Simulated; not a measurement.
Program: an electronic-structure code.

input.yaml

```yaml
crystal:
  periodic: [false, false, false]
  atoms:
    - { symbol: C, position_ang: [-0.499036, 0.877337, 0.382611] }
    - { symbol: O, position_ang: [-0.44149, -0.540621, 0.261883] }
    - { symbol: C, position_ang: [0.560876, -1.046086, -0.430762] }
    - { symbol: Se, position_ang: [0.803265, -2.767251, -0.702105] }
    - { symbol: H, position_ang: [-1.373832, 1.098471, 1.001031] }
    - { symbol: H, position_ang: [0.406071, 1.263649, 0.873319] }
    - { symbol: H, position_ang: [-0.618649, 1.347026, -0.604331] }
    - { symbol: H, position_ang: [1.254995, -0.289524, -0.837446] }
basis:
  gaussian: { orbitals: def2-SVP }
hamiltonian:
  xc: r2scanh
  dispersion: d4
neb:
  order_check: false
  images: 7
  f_tol: 0.05
  max_iterations: 8
  max_displacement: 0.5
  optimiser: quickmin
  final_atoms:
    - { symbol: C, position_ang: [-0.6526241, 0.87975678, 1.1363978] }
    - { symbol: O, position_ang: [-0.34143685, 1.28083271, 0.05030871] }
    - { symbol: C, position_ang: [0.67678609, -0.77464129, -1.22778461] }
    - { symbol: Se, position_ang: [0.5887858, -2.15091548, -0.1463498] }
    - { symbol: H, position_ang: [-1.11784931, 1.54915046, 1.89777594] }
    - { symbol: H, position_ang: [-0.49128437, -0.18682684, 1.43996397] }
    - { symbol: H, position_ang: [-0.12560659, -0.53294259, -1.93360546] }
    - { symbol: H, position_ang: [1.55542933, -0.12141276, -1.27250654] }
  initial_path: idpp
```

Run as:

```bash
$ dft run input.yaml --threads 2 --pin off --max-ram 3072MiB --backend cpu --events-out ev --progress --plain --runs-dir out
```

Q: Does this input run?

A: The input was rejected before any iteration.

```
Error: YAML parse error: error: line 23 column 14: unknown variant `quickmin`, expected one of quadratic_models, fire, lbfgs
  --> <input>:23:14
   |
21 |   max_iterations: 8
22 |   max_displacement: 0.5
23 |   optimiser: quickmin
   |              ^ unknown variant `quickmin`, expected one of quadratic_models, fire, lbfgs
24 |   final_atoms:
25 |     - { symbol: C, position_ang: [-0.6526241, 0.87975678, 1.1363978] }
```

Time and hardware: the r2SCANh-D4/def2-SVP path search behind this (8 atoms in its input) lasted 0.02 s of wall time on 2 threads of Intel Xeon Platinum 8488C (Sapphire Rapids). The host was shared with other jobs. The program was a development build.
